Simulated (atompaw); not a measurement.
How hard is this S (Z = 16) PAW (atompaw) potential?

atompaw 4.2.0.5 input, output lines left out:

```
S 16
LDA-PW scalarrelativistic loggrid 1500 logderivrange -3 5 201
3 3 0 0 0 0
3 1 3.75
0 0 0
c
c
v
c
v
1
1.70 1.25 1.50 0.90
y
-0.05
n
y
4.5
n
custom rrkj gramschmidtortho sinc
2 0 vpsmatchnc
1.70
1.10
1.70
1.70
```

The pseudo-atom Hamiltonian at the reference potential is diagonalised in spherical Bessel functions j_l(qr) that vanish at 20 bohr, with q² up to the cutoff. All-electron valence levels (Ry): 3s -1.4487, 3p -0.6905.

Question: How do the lowest levels (Ry) of each channel move with the cutoff, and are there ghosts?

Answer:

```json
{"cutoff (Ry)": "8", "s #1": "-1.4484", "s #2": "-0.0978", "s #3": "0.0216", "p #1": "-0.6436", "d #1": "0.0237", "f #1": "0.0794", "Σ f·Δε (mRy)": "176.8"}
{"cutoff (Ry)": "10", "s #1": "-1.4486", "s #2": "-0.0982", "s #3": "0.0214", "p #1": "-0.6659", "d #1": "0.0233", "f #1": "0.0794", "Σ f·Δε (mRy)": "92.8"}
{"cutoff (Ry)": "12", "s #1": "-1.4486", "s #2": "-0.0989", "s #3": "0.0211", "p #1": "-0.6782", "d #1": "0.0230", "f #1": "0.0794", "Σ f·Δε (mRy)": "46.8"}
{"cutoff (Ry)": "15", "s #1": "-1.4486", "s #2": "-0.0997", "s #3": "0.0208", "p #1": "-0.6864", "d #1": "0.0227", "f #1": "0.0794", "Σ f·Δε (mRy)": "15.9"}
{"cutoff (Ry)": "18", "s #1": "-1.4486", "s #2": "-0.1007", "s #3": "0.0204", "p #1": "-0.6887", "d #1": "0.0224", "f #1": "0.0794", "Σ f·Δε (mRy)": "7.4"}
{"cutoff (Ry)": "21", "s #1": "-1.4487", "s #2": "-0.1013", "s #3": "0.0201", "p #1": "-0.6898", "d #1": "0.0222", "f #1": "0.0794", "Σ f·Δε (mRy)": "3.3"}
{"cutoff (Ry)": "25", "s #1": "-1.4487", "s #2": "-0.1017", "s #3": "0.0200", "p #1": "-0.6904", "d #1": "0.0220", "f #1": "0.0794", "Σ f·Δε (mRy)": "0.9"}
{"cutoff (Ry)": "30", "s #1": "-1.4488", "s #2": "-0.1021", "s #3": "0.0198", "p #1": "-0.6905", "d #1": "0.0217", "f #1": "0.0794", "Σ f·Δε (mRy)": "0.2"}
{"cutoff (Ry)": "35", "s #1": "-1.4488", "s #2": "-0.1022", "s #3": "0.0198", "p #1": "-0.6905", "d #1": "0.0216", "f #1": "0.0794", "Σ f·Δε (mRy)": "0.2"}
{"cutoff (Ry)": "400", "s #1": "-2.5274", "s #2": "-1.4488", "s #3": "-0.1023", "p #1": "-0.6906", "d #1": "0.0211", "f #1": "0.0794", "Σ f·Δε (mRy)": "0.0"}
```

Result: ghost state, extra bound levels that the all-electron valence spectrum of the same l lacks: s at -34.4 eV (a true bound ghost makes a file unfit for plane-wave use); 10 mRy is reached at 18 Ry and 1 mRy at 25 Ry.

Time and hardware: the atompaw run behind this needed 0.65 s of wall time on one thread (processor not recorded).
